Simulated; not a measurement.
One geometry of `CCCCCCCCCCCCBr`, several functionals.

```yaml
crystal:
  periodic: [false, false, false]
  atoms:
    - {symbol: C, position_ang: [0.256768, -3.733161, -4.132726]}
    - {symbol: C, position_ang: [1.170759, -2.631698, -3.624734]}
    - {symbol: C, position_ang: [1.039797, -2.390627, -2.129826]}
    - {symbol: C, position_ang: [1.949391, -1.283408, -1.621107]}
    - {symbol: C, position_ang: [1.908908, -1.075866, -0.113455]}
    - {symbol: C, position_ang: [0.566996, -0.601762, 0.422422]}
    - {symbol: C, position_ang: [0.601264, -0.308953, 1.913729]}
    - {symbol: C, position_ang: [-0.749952, 0.062112, 2.513176]}
    - {symbol: C, position_ang: [-1.428096, 1.281041, 1.897006]}
    - {symbol: C, position_ang: [-0.615466, 2.560253, 2.014997]}
    - {symbol: C, position_ang: [-1.272667, 3.777396, 1.380788]}
    - {symbol: C, position_ang: [-2.638178, 4.138861, 1.914783]}
    - {symbol: Br, position_ang: [-2.610384, 4.557005, 3.822352]}
    - {symbol: H, position_ang: [-0.793113, -3.493085, -3.941500]}
    - {symbol: H, position_ang: [0.471495, -4.683396, -3.635262]}
    - {symbol: H, position_ang: [0.371052, -3.888352, -5.208054]}
    - {symbol: H, position_ang: [0.955816, -1.698819, -4.159377]}
    - {symbol: H, position_ang: [2.212658, -2.879521, -3.859273]}
    - {symbol: H, position_ang: [-0.005168, -2.155100, -1.898116]}
    - {symbol: H, position_ang: [1.266518, -3.320450, -1.591725]}
    - {symbol: H, position_ang: [1.688337, -0.342839, -2.123167]}
    - {symbol: H, position_ang: [2.979213, -1.509018, -1.921828]}
    - {symbol: H, position_ang: [2.187845, -2.010808, 0.388930]}
    - {symbol: H, position_ang: [2.676022, -0.344067, 0.166028]}
    - {symbol: H, position_ang: [0.263603, 0.296356, -0.129465]}
    - {symbol: H, position_ang: [-0.205146, -1.354119, 0.224064]}
    - {symbol: H, position_ang: [1.330708, 0.485581, 2.108736]}
    - {symbol: H, position_ang: [0.982427, -1.192303, 2.438952]}
    - {symbol: H, position_ang: [-1.424765, -0.796687, 2.420226]}
    - {symbol: H, position_ang: [-0.625855, 0.235067, 3.588300]}
    - {symbol: H, position_ang: [-2.394189, 1.414617, 2.394718]}
    - {symbol: H, position_ang: [-1.654794, 1.088428, 0.841281]}
    - {symbol: H, position_ang: [0.361321, 2.424076, 1.541078]}
    - {symbol: H, position_ang: [-0.416852, 2.767699, 3.072095]}
    - {symbol: H, position_ang: [-0.611976, 4.643935, 1.475788]}
    - {symbol: H, position_ang: [-1.401446, 3.600401, 0.303928]}
    - {symbol: H, position_ang: [-3.358196, 3.329912, 1.811054]}
    - {symbol: H, position_ang: [-3.034667, 5.031255, 1.435227]}
basis:
  gaussian: {orbitals: def2-TZVPP}
hamiltonian: {xc: lda}
output: {orbitals: {seedname: orbitals}}
```

```sh
$ dft run in.yaml --threads 11 --pin off --events-out ev --progress --plain --max-ram 174080MiB --backend cuda --devices 0, --max-vram 75GiB
```

Output, abridged:

```
Functional definition: SPW92
4011 factors; their error is unknown
mean field evaluation 1: about -82632.4753 eV, gradient 1.5e2 eV
mean field evaluation 2: about -82504.6181 eV, gradient 2.6e2 eV
mean field evaluation 4: about -82684.7873 eV, gradient 1.8e1 eV
mean field evaluation 8: about -82685.5736 eV, gradient 6.4e-1 eV
mean field evaluation 16: about -82685.4425 eV, gradient 1.2e-3 eV
mean field -82685.44254320 eV, -3038.6339672565 hartree, gradient 6.7e-5 eV, S^2 0.000000; 0 other end points of the search recorded, 0 dependent functions left out
reference -82685.44261976 eV, -3038.6339700701 hartree; 66, 66 occupied and 704, 704 virtual orbitals, 4011 factors
Total energy: -82685.44261976 eV, -3038.6339700701 hartree
```

Run time 3.2 s (11 threads of an AMD EPYC 7R13 on a shared host and a whole NVIDIA H100 80 GB); peak host memory 1.3 GiB.

With the line `hamiltonian: {xc: hse06, dispersion: d4}` (abridged; 4.1 s):

```
Functional definition: HSE06
mean field evaluation 16: about -82879.6759 eV, gradient 8.3e-4 eV
mean field -82879.67591485 eV, -3045.7719120088 hartree, gradient 2.1e-5 eV, S^2 0.000000
Total energy: -82880.41964087 eV, -3045.7992434360 hartree
```

With the line `hamiltonian: {xc: {name: B97M-V}}` (abridged; 6 s):

```
Functional definition: B97M-V
mean field evaluation 16: about -82892.4837 eV, gradient 1.4e-3 eV
mean field -82892.48372970 eV, -3046.2425905229 hartree, gradient 7.0e-5 eV, S^2 0.000000
Total energy: -82892.48384208 eV, -3046.2425946529 hartree
```

With the line `hamiltonian: {xc: {name: BLYP}, dispersion: d4}` (abridged; 3.5 s):

```
Functional definition: BLYP
mean field evaluation 16: about -82896.6691 eV, gradient 1.1e-3 eV
mean field -82896.66914478 eV, -3046.3964016901 hartree, gradient 4.4e-5 eV, S^2 0.000000
Total energy: -82898.69717462 eV, -3046.4709304121 hartree
```

Changing it to `hamiltonian: {xc: {name: B3LYP}, dispersion: d4}` and forces (abridged; 4.5 s):

```
Functional definition: B3LYP
mean field evaluation 16: about -82905.7169 eV, gradient 7.1e-4 eV
mean field -82905.71685641 eV, -3046.7288989597 hartree, gradient 7.0e-5 eV, S^2 0.000000
Total energy: -82907.18561374 eV, -3046.7828747961 hartree
Atom 0 force    -0.130876    -0.164565    -0.093206 eV/Å
Atom 1 force     0.142722     0.115022    -0.143196 eV/Å
Atom 2 force    -0.144213    -0.112514     0.129104 eV/Å
Atom 3 force     0.152217     0.124456    -0.133260 eV/Å
Atom 4 force     0.197627    -0.027491     0.129801 eV/Å
Atom 5 force    -0.184145     0.027197    -0.127660 eV/Å
Atom 6 force     0.200688    -0.022116     0.144177 eV/Å
Atom 7 force    -0.107995    -0.135139     0.196034 eV/Å
Atom 8 force    -0.234500    -0.017451    -0.087934 eV/Å
Atom 9 force     0.239188     0.022006     0.102804 eV/Å
Atom 10 force     0.097218     0.141218    -0.193352 eV/Å
Atom 11 force    -0.249299    -0.010950    -0.326849 eV/Å
Atom 12 force    -0.019648     0.101541     0.407371 eV/Å
Atom 13 force     0.044042    -0.018243    -0.013531 eV/Å
Atom 14 force    -0.015643     0.039109    -0.029413 eV/Å
Atom 15 force    -0.012576    -0.001663     0.046308 eV/Å
Atom 16 force     0.014525    -0.049365     0.021704 eV/Å
Atom 17 force    -0.052979     0.014981     0.004178 eV/Å
Atom 18 force     0.063167    -0.020533    -0.013677 eV/Å
Atom 19 force    -0.017067     0.048390    -0.025393 eV/Å
Atom 20 force     0.020665    -0.046945     0.024881 eV/Å
Atom 21 force    -0.051471     0.018285     0.012363 eV/Å
Atom 22 force    -0.006665     0.050806    -0.025071 eV/Å
Atom 23 force    -0.034639    -0.042692    -0.011814 eV/Å
Atom 24 force     0.016369    -0.063312     0.029718 eV/Å
Atom 25 force     0.044486     0.053259     0.011663 eV/Å
Atom 26 force    -0.040897    -0.055656    -0.007341 eV/Å
Atom 27 force    -0.016213     0.048555    -0.024055 eV/Å
Atom 28 force     0.035752     0.040900     0.014198 eV/Å
Atom 29 force    -0.014327    -0.014631    -0.053558 eV/Å
Atom 30 force     0.058005    -0.014021    -0.042467 eV/Å
Atom 31 force     0.002583     0.016636     0.070630 eV/Å
Atom 32 force    -0.061838     0.015685     0.037063 eV/Å
Atom 33 force     0.002584    -0.023996    -0.080922 eV/Å
Atom 34 force    -0.034836    -0.047651    -0.016151 eV/Å
Atom 35 force     0.018152     0.013055     0.052667 eV/Å
Atom 36 force     0.055551     0.076842    -0.008406 eV/Å
Atom 37 force     0.024285    -0.079007     0.022591 eV/Å
Dipole moment:     0.079263    -0.142555    -0.406896 e Å
```

HSE06 is the plane-wave form, built on full-range PBE exchange.

B3LYP takes the VWN-RPA correlation (the form of Gaussian; ORCA's B3LYP/G).
